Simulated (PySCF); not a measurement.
**Radial density of No⁺ (nobelium, charge +1)**

r2SCAN, [Rn] 5f14 7s1, 2S determinant. Computed with PySCF 2.14 in cc-pVDZ-X2C (9s8p6d4f1g, 100 functions), with the spin-free X2C one-electron Hamiltonian (Gaussian nucleus).

```
r (bohr)  4πr²ρ (e/bohr)  4πr²(ρα − ρβ)
  0.0111           139.1        -0.0003
  0.0187           143.2         0.0006
  0.0314           203.9         0.0039
  0.0529           172.7        -0.0002
  0.0889           193.5         0.0056
   0.150           147.3        -0.0054
   0.252           153.0        -0.0005
   0.423           61.51         0.0237
   0.712           48.68        -0.0133
    1.20           19.21         0.0087
    2.01           4.224         0.1588
    3.39          0.5411         0.3702
    5.70         0.05937         0.0587
    9.58       9.501e-05         0.0001
```

Densities and radii are taken from the X2C orbitals without a picture-change correction, which distorts them close to the nucleus.

Spin-orbit coupling, which splits the p, d and f shells strongly at this Z, is absent.

(1) Where is the radial spin density 4πr²(ρα − ρβ) most negative, and why is it negative at all?

Answers

(1) Around r = 0.712 bohr, down to -0.0133 e/bohr: exchange with the open shell polarises the paired shells in an unrestricted calculation.
